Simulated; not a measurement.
A set of 12 reactions (ligand exchange), with CCSD(T)/CBS values in kJ/mol:

```
                                                                    reaction      ΔE
                         `C=N[SiH2]S` + `N[SiH3]` → `C=N[SiH2]N[SiH3]` + H₂S    -8.9
                                `[OH][Cd][F]` + CH₃OH → `C[O][Cd][OH]` + H–F    35.7
             `F[CH]([GeH3])Br` + `[NH2][GeH3]` → `[GeH3][NH][GeH3]` + `FCBr`   -33.4
`BC[SiH2]O` + `[CH3][Al]([CH3])[NH2]` → `B[NH][Al]([CH3])[CH3]` + `C[SiH2]O`  -113.8
                                       `[InH2][I]` + HCl → `[Cl][InH2]` + HI    29.9
                      `C[O][Y]([CH3])[O]C` + HCl → `C[O][Y]([Cl])[O]C` + CH₄  -271.0
            `[OH][Ti]([OH])([OH])[F]` + H–F → `[OH][Ti]([OH])([F])[F]` + H₂O   -42.5
                                   `CO[SiH](N)F` + H₂S → `CO[SiH](F)S` + NH₃    10.3
                           `CS[SiH2][SiH2]S` + NH₃ → `CS[SiH2][SiH2]N` + H₂S    21.0
                     `C[O][Al]([OH])[SH]` + HCl → `C[O][Al]([OH])[Cl]` + H₂S   -53.5
                   `O[SiH2][SiH2][ZnH]` + HBr → `O[SiH2][SiH2]Br` + `[ZnH2]`   -62.7
                 `N[SiH2]S[SiH3]` + `[SiH3]S` → `[SiH3]S[SiH2]S[SiH3]` + NH₃   -23.3
```

Program: an electronic-structure code. Geometries: PBE0-D4/def2-TZVP. ΔE: electronic, gas phase. CBS: MP2 limit from def2 TZ/QZ plus the TZ coupled-cluster correction, frozen cores. This one scheme is used for every species. DFT in def2-TZVPP. B3LYP here is the variant with VWN-RPA as its local correlation; programs differ in this. def2 core potentials past Kr. For Br, Cd, Ge, I, In, Ti, Y outer-core shells are correlated without core-valence functions, which leaves a few kJ/mol of doubt a bond. Scalar relativity is left out up to krypton. Each species was taken in one conformer, which may not be the lowest.

Question: Give the mean, mean absolute and largest difference (level minus CCSD(T)/CBS, kJ/mol) for: r2SCAN-D4, B3LYP-D4, ωB97X-V, ωB97M-V, PBE0, SCS-MP2/def2-TZVPP, CCSD/def2-TZVPP, CCSD(T)/def2-TZVPP, HF/def2-QZVPP, MP2/def2-QZVPP, SCS-MP2/def2-QZVPP, HF/CBS(def2), MP2/CBS(def2), CCSD/CBS(def2). (Estimate.)

Answer: the program gave:
```tsv
level	mean	mean absolute	largest
r2SCAN-D4	-0.5	3.5	-10.2
B3LYP-D4	-1.5	2.5	-6.8
ωB97X-V	-1.4	4.0	-9.7
ωB97M-V	-1.0	3.2	-7.8
PBE0	1.8	4.2	10.2
SCS-MP2/def2-TZVPP	-2.7	4.1	-7.7
CCSD/def2-TZVPP	-1.1	3.9	9.8
CCSD(T)/def2-TZVPP	-1.0	3.1	-5.7
HF/def2-QZVPP	-4.2	15.3	30.3
MP2/def2-QZVPP	-1.8	3.1	-7.5
SCS-MP2/def2-QZVPP	-2.2	3.2	-7.6
HF/CBS(def2)	-4.2	15.4	30.5
MP2/CBS(def2)	-1.3	3.8	-7.9
CCSD/CBS(def2)	-0.1	2.2	5.3
```

The largest T1 diagnostic in the set is 0.023, for `[OH][Ti]([OH])([OH])[F]` (customary mark 0.02).

CCSD(T)/CBS is a level of theory with its own doubt, and the functionals carry their triple-zeta basis error, so these figures describe this set and don't rank the functionals.

Wall-clock times of runs on species here (2 to 15 atoms): PBE0-D4/def2-TZVPP single point (40 runs), 0.15 to 10 s each on 2 to 4 threads, plus one NVIDIA H100 GPU for 4 of the runs; wB97X-V/def2-TZVPP single point (40 runs), 0.4 to 21 s each on 2 to 4 threads, plus one NVIDIA H100 GPU for 4 of the runs; CCSD(T)/def2-TZVPP single point (38 runs), 0.25 s to 15 min each on 2 to 4 threads, plus one NVIDIA H100 GPU for 5 of the runs; PBE0-D4/def2-TZVP vibrational analysis (33 runs), 0.8 s to 3.5 min each on 2 to 4 threads, plus one NVIDIA H100 GPU for 2 of the runs. They ran on various AMD EPYC, Arm Neoverse and Intel Xeon processors (where recorded). Some hosts and some GPUs were shared with other jobs. The program was a development build.
